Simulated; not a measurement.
BH5S (SMILES B.S) moved off its minimum; all values from the program, cores frozen in correlated methods.
(charge 0, multiplicity 1)
```xyz
7

B     -1.2645    -0.6780    -0.0212
H     -1.2360    -1.1198     1.0513
H     -2.0377     0.3069    -0.0471
H     -1.1225    -1.4249    -0.9967
S      0.5535     0.3628    -0.0070
H      1.4662    -0.7463     0.0089
H      0.6334     0.7121    -1.1994
```

Forces at HF/def2-TZVPP (eV/Å):

```json
[
 {"atom": "B1", "Fx": "-0.631", "Fy": "0.935", "Fz": "-1.007"},
 {"atom": "H2", "Fx": "0.105", "Fy": "-0.713", "Fz": "0.790"},
 {"atom": "H3", "Fx": "0.536", "Fy": "-0.896", "Fz": "-0.442"},
 {"atom": "H4", "Fx": "-0.356", "Fy": "0.566", "Fz": "0.699"},
 {"atom": "S5", "Fx": "1.195", "Fy": "-2.470", "Fz": "3.308"},
 {"atom": "H6", "Fx": "-1.407", "Fy": "2.051", "Fz": "-0.433"},
 {"atom": "H7", "Fx": "0.557", "Fy": "0.526", "Fz": "-2.915"}
]
```

Question: Give the forces (eV/Å), the total energy and the dipole at CCSD(T)/aug-cc-pV(T+d)Z.

Answer: 
```csv
atom,Fx,Fy,Fz
B1,-0.247,1.020,-1.137
H2,0.147,-0.666,0.885
H3,0.534,-0.757,-0.379
H4,-0.295,0.499,0.607
S5,0.472,-2.268,3.695
H6,-1.154,1.644,-0.472
H7,0.543,0.528,-3.198
```
Energy -425.4910 hartree, dipole 3.59 D.
